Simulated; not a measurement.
Reactions of C3H8S2 (`SCCCS`).

Computed with an electronic-structure code on PBE0-D4/def2-TZVP structures; ΔE is electronic, products minus reactants. CCSD(T)/CBS is the MP2 limit (def2-TZVPP, def2-QZVPP) plus CCSD(T) − MP2 in def2-TZVPP, frozen cores. This one scheme is used for every species. DFT in def2-TZVPP. Elements past krypton have def2 core potentials. For Sn outer-core shells are correlated without core-valence functions, which leaves a few kJ/mol of doubt a bond. One conformer a species, not always the lowest.

```tsv
reaction	CCSD(T)/CBS(def2) (kJ/mol)
`SCCCS` → `CCSCS`	10
`SCCCS` → `CSC(C)S`	2
`SCCCS` + `BO` → `BOCCS` + CH₃SH	?
`SCCCS` + `[OH][SnH3]` → `SC[O][SnH3]` + `CCS`	32
`SCCCS` + H₂ → `CCCS` + H₂S	-69
```

(1) Fill in the missing values. (An estimate is asked.)

Largest T1 diagnostic: 0.014, for `BO`.

## Answers

(1) The calculation gave: `SCCCS` + `BO` → `BOCCS` + CH₃SH: +43.2 kJ/mol.

Wall times of runs on species here: CCSD(T)/def2-TZVPP single point (12 runs), 0.1 s to 7.5 min each. They ran on 2 to 4 threads of various Arm Neoverse and Intel Xeon processors (where recorded). Some shared hosts; development build.
